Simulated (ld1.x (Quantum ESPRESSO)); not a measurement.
**Scattering properties, ultrasoft potential for Po (Z = 84)**

```json
{
 "Element": "Po",
 "Generator": "ld1.x (Quantum ESPRESSO) 7.5",
 "Type": "ultrasoft",
 "Functional": "PBE",
 "Relativity": "scalar-relativistic",
 "Frozen core": "[Xe] 4f14",
 "Valence charge": "16",
 "Reference configuration": "5d10 6s2 6p4",
 "Partial waves": "6s (bound): rcut 1.35, rcutus 1.75 bohr; 6s channel at 2.7 Ry: rcut 1.35, rcutus 1.75 bohr; 6p (bound): rcut 1.60, rcutus 2.10 bohr; 6p channel at 2.15 Ry: rcut 1.60, rcutus 2.10 bohr; 5d (bound): rcut 0.90, rcutus 1.15 bohr; 5d channel at 1.85 Ry: rcut 0.90, rcutus 1.15 bohr",
 "Local potential": "all-electron potential smoothed inside 2.00 bohr (lloc = -1)",
 "Core correction": "none",
 "Augmentation charge": "PSQ, radius 0.80 bohr"
}
```

The phase is arctan(r·u′/u) with u = r·R(r), unwrapped; energies in Ry, scanned from -4 to 5 Ry. A pole is an energy at which the radial function vanishes at the test radius. The pseudo phase is shifted by a multiple of π to meet the all-electron one at the reference energy, and phase errors are pseudo minus all-electron; the curves can meet again beyond the range given. Levels narrower than the energy grid can be missing from the lists of poles.

```csv
channel,radius (bohr),reference energy (Ry),"poles, all-electron","poles, pseudo",unbroken range about the reference energy with phases within 0.05 rad,phase error 1 Ry above the reference energy (rad)
s,2.31,-1.24,0.64,0.64,the whole range,-0.000
p,2.31,-0.41,2.88,2.88,the whole range,-0.000
d,2.31,-2.44,-2.24,-2.24,the whole range,+0.000
```

Phases in the p channel:

| E (Ry) | all-electron | pseudo |
| --- | --- | --- |
| -4.00 | 1.314 | 1.312 |
| -3.76 | 1.302 | 1.301 |
| -3.52 | 1.289 | 1.288 |
| -3.28 | 1.274 | 1.273 |
| -3.04 | 1.257 | 1.255 |
| -2.80 | 1.236 | 1.235 |
| -2.56 | 1.212 | 1.211 |
| -2.32 | 1.182 | 1.181 |
| -2.08 | 1.145 | 1.144 |
| -1.84 | 1.098 | 1.097 |
| -1.60 | 1.036 | 1.036 |
| -1.36 | 0.952 | 0.951 |
| -1.12 | 0.831 | 0.830 |
| -0.88 | 0.650 | 0.649 |
| -0.64 | 0.374 | 0.374 |
| -0.40 | -0.014 | -0.014 |
| -0.16 | -0.437 | -0.437 |
| 0.08 | -0.775 | -0.775 |
| 0.32 | -1.003 | -1.003 |
| 0.56 | -1.153 | -1.153 |
| 0.80 | -1.256 | -1.256 |
| 1.04 | -1.330 | -1.330 |
| 1.28 | -1.386 | -1.386 |
| 1.52 | -1.429 | -1.429 |
| 1.76 | -1.464 | -1.464 |
| 2.00 | -1.493 | -1.493 |
| 2.24 | -1.518 | -1.518 |
| 2.48 | -1.539 | -1.540 |
| 2.72 | -1.559 | -1.559 |
| 2.96 | -1.576 | -1.577 |
| 3.20 | -1.592 | -1.593 |
| 3.44 | -1.607 | -1.609 |
| 3.68 | -1.622 | -1.624 |
| 3.92 | -1.636 | -1.639 |
| 4.16 | -1.650 | -1.655 |
| 4.40 | -1.664 | -1.672 |
| 4.64 | -1.679 | -1.691 |
| 4.88 | -1.694 | -1.715 |

Timing: the run behind this needed 2.1 s of wall time on one thread (processor not recorded).
